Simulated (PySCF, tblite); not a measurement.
Isomers of C5H9FO2, one GFN2-xTB conformer each. Single-point energies are computed at PBE0/pcSseg-1 (PySCF, gas phase, no added dispersion term), electronic only.

**Question.** Rank them by PBE0/pcSseg-1 energy, lowest first (kJ/mol).
A. `[F:1][C@H:2]1[CH2:3][CH2:4][O:5][CH2:6][O:7][CH2:8]1` with F1–C2–C3–C4 72°, C2–C3–C4–O5 87°, C3–C4–O5–C6 -72°, C4–O5–C6–O7 63°
B. `[CH3:1][C@@H:2]1[CH2:3][CH2:4][O:5][C@H:6]([F:7])[O:8]1` with C1–C2–C3–C4 -78°, C2–C3–C4–O5 -54°, C3–C4–O5–C6 56°, C4–O5–C6–F7 71°

**Answer.** B (0.0), A (66.7).

GFN2-xTB itself gives, in the same order: 0.0, 66.6. Both levels put the same isomer lowest.

**Question.** Which frontier levels, dipoles and rotational constants go with these structures?

**Answer.** 
```
               SMILES  HOMO (eV, PBE0/pcSseg-1)  LUMO (eV)  dipole (D)     A, B, C (MHz)
C[C@@H]1CCO[C@H](F)O1                     -8.16       1.27        2.72  2757, 2291, 1727
       F[C@H]1CCOCOC1                     -7.67       1.40        0.46  3172, 1881, 1392
```

**Question.** What happens when harmonic zero-point energies from GFN2-xTB frequencies are added?

**Answer.** 
| SMILES | ZPE (kJ/mol) | electronic (kJ/mol) | with ZPE (kJ/mol) |
| --- | --- | --- | --- |
| C[C@@H]1CCO[C@H](F)O1 | 364.0 | 0.0 | 0.0 |
| F[C@H]1CCOCOC1 | 363.7 | 66.7 | 66.4 |

The zero-point energies span 0.3 kJ/mol. The order is unchanged.

Wall-clock times with 17 atoms in the input: PBE0/pcSseg-1 NMR shielding in PySCF (2 runs), 20 to 50 s each. They ran on one thread of Arm Neoverse N1 or Arm Neoverse V2. The times give a sense of scale. The hosts were shared with other jobs.
